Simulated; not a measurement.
Reaction (ligand exchange at the Si–C bond): `F/C(Br)=C\[SiH3]` + `[OH][Al]([SH])[SH]` → `[SiH3][O][Al]([SH])[SH]` + `C=C(F)Br`

Computed with an electronic-structure code on PBE0-D4/def2-TZVP structures; ΔE is electronic, products minus reactants. CCSD(T)/CBS adds triple-zeta CCSD(T) − MP2 to the extrapolated MP2 energy (def2 sets, frozen cores). Functionals use def2-TZVPP. HSE06 is defined as in plane-wave codes. For Br outer-core shells are correlated without core-valence functions, which leaves a few kJ/mol of doubt a bond. Scalar relativity is left out up to krypton. Each species was taken in one conformer, which may not be the lowest.

CCSD(T)/CBS gives -1.07 eV.

(1) Another level gave -1.12 eV. Which?
A. PBE/def2-TZVPP
B. PBE-QIDH/def2-TZVPP
C. SCS-MP2/def2-TZVPP
D. HSE06/def2-TZVPP

Largest T1 diagnostic among the species: 0.012.

Answers

(1) C. SCS-MP2/def2-TZVPP -1.12, HSE06 -0.98, PBE-QIDH -1.05, PBE -0.91 eV.

From BLYP to BHLYP (50 % exact exchange), in def2-TZVPP and without D4, ΔE moves by −0.15 eV. In def2-TZVPP, CCSD(T) changes the Hartree–Fock value by +0.26 eV (the triples alone add +0.05 eV) and MP2 changes it by +0.28 eV.

CCSD(T)/CBS has its own doubt, a few kJ/mol and more with outer-core shells, so smaller differences from it don't rank the levels.

Wall times of runs on species here (6 to 10 atoms): PBE0-D4/def2-TZVPP single point (4 runs), 2.3 to 4.6 s each; PBE0-D4/def2-TZVP vibrational analysis (3 runs), 75 s to 2.7 min each. They ran on 2 to 4 threads of Intel Xeon Platinum 8488C (where recorded). Some hosts were shared with other jobs. The program was a development build.
